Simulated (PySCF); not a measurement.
AcB: one state, many levels of theory

State: quintet, about 0.1 electrons in the 5f shell (Mulliken). Set-up: Ac ANO-RCC-VDZP, B ANO-RCC-VDZP; spin-free X2C with a Gaussian nucleus (PySCF 2.14). De refers to Ac (6d1 7s2) + B in their high-spin ground configurations, without counterpoise correction. The functionals are run spin-unrestricted. A positive dipole means Ac(−)B(+).

| Level | Re (Å) | ωe (cm⁻¹) | De (eV) | μ (D) | CPU s a point (SCF and correlation, without the integrals) |
| --- | --- | --- | --- | --- | --- |
| UHF | 2.484 | 519 | n/a | -7.24 | 1.3 |
| UHF-MP2 | 2.429 | 555 | n/a | n/a | 2.1 |
| UHF-SCS-MP2 | 2.432 | 551 | n/a | n/a | n/a |
| UHF-CCSD | 2.464 | 515 | 1.79 | n/a | n/a |
| UHF-CCSD(T) | 2.473 | 507 | 1.91 | n/a | 32 |
| PBE | 2.471 | 497 | 2.62 | -4.80 | 2 |
| r²SCAN | 2.467 | 507 | n/a | -5.05 | 2.4 |
| PBE0 | 2.451 | 520 | 2.44 | -5.44 | 5.8 |
| B97-3 | 2.454 | 520 | 1.95 | -5.62 | 2.3 |
| CAM-B3LYP | 2.441 | 532 | 1.87 | -5.99 | 62 |
| B2PLYP | 2.462 | 517 | 1.94 | -6.12 | 2.7 |

The bond length runs from 2.429 Å (UHF-MP2) to 2.484 Å (UHF). De spans 1.79 eV (UHF-CCSD, coupled cluster) to 2.62 eV (PBE, GGA).

Correlated steps freeze 35 core orbitals. Correlated levels converge slowly with the basis: in double zeta they bind strong bonds too weakly, by up to about 1 eV, and carry superposition errors of some tenths. Spin–orbit coupling is left out, which matters for elements this heavy, above all for dissociation energies. B2PLYP dipoles, levels and charges come from its SCF part alone. With d or f electrons several states lie close, and the lowest PBE0 determinant need not be the measured ground state.

The whole job (state search and all levels along the bond) took about 21 min on 2 threads of Intel Xeon 6975P-C (shared host), peak memory 3.2 GiB.
